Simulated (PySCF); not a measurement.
## Unknown: peak-picked proton spectrum

Formula C6H4N2O. The spectrum was simulated from the full spin Hamiltonian at 400 MHz with 1.0 Hz Lorentzian lines, from shifts rounded to 0.01 ppm and J to 0.1 Hz, couplings under 1 Hz left out.

Maxima in Hz from TMS (height), grouped by integral:
2H: 3393.4 (76), 3392.4 (93), 3391.7 (100), 3390.7 (87), 3373.0 (70), 3371.2 (60), 3364.9 (72), 3363.1 (64)
1H: 2992.6 (58), 2983.9 (88), 2975.7 (66)
1H: 2888.7 (81), 2887.8 (81), 2879.9 (69), 2879.0 (68)

13C{1H} NMR (computed): δ 148.4, 148.2, 133.2, 129.3, 120.9, 119.1.

Theory: shielding tensors at PBE0/pcSseg-1 (GIAO), J couplings at B3LYP/pcJ-1 (without the spin–dipole term), GFN2-xTB structure, in PySCF 2.14 (one conformer, in vacuum, non-relativistic Hamiltonian).

Chemical shifts δ = σref − σ; TMS for 1H, 13C, all at this level.

(1) Analyse the multiplets.

(2) What is the compound?

Results:

(1) 1H NMR (400 MHz, computed): δ 8.48 (dd, J = 1.8, 1.0 Hz, 1H), 8.42 (dd, J = 8.1, 1.8 Hz, 1H), 7.46 (dd, J = 8.8, 8.1 Hz, 1H), 7.21 (dd, J = 8.8, 1.0 Hz, 1H). These are first-order names from the parameters used; overlap and second-order distortion can hide them in the list.

(2) SMILES N#Cc1ccc[n+]([O-])c1.

Numbering as in the mapped SMILES `[N:1]#[C:2][c:3]1[cH:4][cH:5][cH:6][n+:7]([O-:8])[cH:9]1` (H(Xn): hydrogen on atom n).

δ 8.48: H(C9), hydrogen on an aromatic CH next to a ring nitrogen, coupled to H(C6) (1.8 Hz), H(C4) (1.0 Hz). δ 8.42: H(C6), hydrogen on an aromatic CH next to a ring nitrogen, coupled to H(C5) (8.1 Hz), H(C9) (1.8 Hz). δ 7.46: H(C5), hydrogen on an aromatic CH, coupled to H(C4) (8.8 Hz), H(C6) (8.1 Hz). δ 7.21: H(C4), hydrogen on an aromatic CH, coupled to H(C5) (8.8 Hz), H(C9) (1.0 Hz).

The data come from this structure; uniqueness wasn't tested.

Splittings below 1 Hz are ignored in the labels, and close J values are merged. Unscaled 3J(H,H) at this level run about 10 % above measured values. Shifts are as computed. Against solution values, carbons near 30 ppm lie about +3 ppm off and those near 130 ppm about +5 ppm. Of 1211 compounds with measured shifts, 218 miss one by over three times the rms of a fit or turn the order of signals round; such compounds aren't used in these exercises.

Wall time of the runs with 13 atoms in the input: PBE0/pcSseg-1 NMR shielding, 50 s on one thread of Arm Neoverse N1; B3LYP/pcJ-1 indirect spin-spin coupling, 62 s on one thread (processor not recorded). This isn't a like-for-like benchmark. Some hosts were shared with other jobs.
